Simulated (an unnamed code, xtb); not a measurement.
One start relaxed at several levels (xtb for GFN2-xTB, else the unnamed code in def2-TZVP; correlated levels with the program's default frozen cores; the unnamed code runs restricted): BBr3 (intended: SMILES BrB(Br)Br), all coordinates scaled by 1.25.

```xyz
4

B      0.0019    -0.0046    -0.0126
Br     1.4062    -1.6919     0.8219
Br    -2.3121    -0.3744    -0.1703
Br     0.9040     2.0709    -0.6389
```
Charge 0, spin multiplicity 1.

MP2 started from a stationary point reached with PBE0/def2-TZVP. Bonds are judged by distance (1.2 times the sum of covalent radii, 1.32 for bridging hydrogen, 1.5 where pieces are held stiffly; atoms across a flat four-ring of two O, N, S or halogen bridges, and doubly bridged s-block atoms, are not joined).

```json
[
 {"level": "GFN2-xTB", "first stationary point": "minimum", "lowering from it (kcal/mol)": "0.0", "final structure": "same bonds", "point group": "D3h", "B–Br bonds (Å)": "1.878", "lowest mode (cm⁻¹)": "139", "rough cost (core-s, shared machine)": "-"},
 {"level": "PBE", "first stationary point": "minimum", "lowering from it (kcal/mol)": "0.0", "final structure": "same bonds", "point group": "D3h", "B–Br bonds (Å)": "1.910", "lowest mode (cm⁻¹)": "146", "rough cost (core-s, shared machine)": "100"},
 {"level": "PBE0", "first stationary point": "minimum", "lowering from it (kcal/mol)": "0.0", "final structure": "same bonds", "point group": "D3h", "B–Br bonds (Å)": "1.897", "lowest mode (cm⁻¹)": "151", "rough cost (core-s, shared machine)": "200"},
 {"level": "MP2", "first stationary point": "minimum", "lowering from it (kcal/mol)": "0.0", "final structure": "same bonds", "point group": "D3h", "B–Br bonds (Å)": "?", "lowest mode (cm⁻¹)": "?", "rough cost (core-s, shared machine)": "500 (from a pre-relaxed start)"}
]
```

Q: Estimate the withheld MP2 entries.

A: 
- MP2, B–Br bonds (Å): 1.891
- MP2, lowest mode (cm⁻¹): 155
